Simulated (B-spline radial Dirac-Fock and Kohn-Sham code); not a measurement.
Photoemission from Ts at Ga Kα (9251.7 eV), detector at θ = 90°, φ = 0°

System: the Ts atom, [Rn] 5f14 6d10 7s2 7p5 (predicted ground configuration). Calculated with a radial atomic solver, using Dirac-Hartree-Slater photoionisation with a Latter tail; cross sections with all multipoles, angular parameters from the dipole term and its interference with E2. Thresholds are orbital energies of the model. For linearly polarised light dσ/dΩ = σ/(4π) [1 + β P₂(cos θ) + (δ + γ cos²θ) sin θ cos φ], with θ from the polarisation vector and φ the angle between the beam and the projection of the electron momentum on the plane normal to the polarisation. The dipole factor is 1 + βP₂ and the non-dipole term is the rest of the bracket. Open shells are filled statistically over j.

```
subshell  threshold (eV)  σ (kb)     β      γ       δ  dipole factor  non-dipole term  dσ/dΩ (kb/sr)
   3p3/2          8362.4    29.7  0.64   0.32   0.126          0.682           +0.126           1.91
   3d3/2          7546.0    44.2  0.70  -0.45  -0.005          0.648           -0.005           2.26
   3d5/2          6990.7    55.2  1.09  -0.33   0.025          0.453           +0.025           2.10
      4s          3621.2    2.27  0.91   1.39  -0.009          0.547           -0.009         0.0974
   4p1/2          3371.8    2.62  1.53   0.62  -0.068          0.236           -0.068         0.0352
   4p3/2          2368.2    8.84  1.41  -0.01   0.003          0.293           +0.003          0.208
   4d3/2          1965.0    9.15  1.30   0.18   0.098          0.348           +0.098          0.324
   4d5/2          1811.0    11.6  1.39   0.46   0.072          0.305           +0.072          0.347
   4f5/2          1282.8    4.00  1.06   1.21   0.259          0.472           +0.259          0.233
   4f7/2          1236.5    4.69  1.00   1.28   0.264          0.501           +0.264          0.285
      5s           999.2   0.794  1.03   1.08  -0.017          0.487           -0.017         0.0297
   5p1/2           882.1   0.909  1.65   0.29  -0.056          0.173           -0.056        0.00841
   5p3/2           583.6    2.65  1.50  -0.02   0.009          0.248           +0.009         0.0543
   5d3/2           408.6    2.36  1.39   0.31   0.097          0.305           +0.097         0.0755
   5d5/2           367.6    2.94  1.41   0.58   0.071          0.293           +0.071         0.0852
   5f5/2           156.8   0.883  1.06   1.26   0.247          0.472           +0.247         0.0505
   5f7/2           147.3    1.03  0.99   1.33   0.252          0.505           +0.252         0.0618
      6s           213.8   0.221  1.06   0.99  -0.019          0.472           -0.019        0.00797
   6p1/2           167.7   0.236  1.68   0.23  -0.052          0.159           -0.052        0.00201
   6p3/2           96.38   0.601  1.52  -0.02   0.010          0.238           +0.010         0.0119
   6d3/2           39.89   0.394  1.41   0.34   0.096          0.297           +0.096         0.0123
   6d5/2           33.14   0.468  1.42   0.61   0.070          0.291           +0.070         0.0135
      7s           27.54  0.0401  1.06   0.97  -0.020          0.469           -0.020        0.00143
   7p1/2           15.50  0.0283  1.69   0.22  -0.052          0.157           -0.052       0.000237
   7p3/2            6.77  0.0486  1.53  -0.02   0.011          0.236           +0.011       0.000955
```
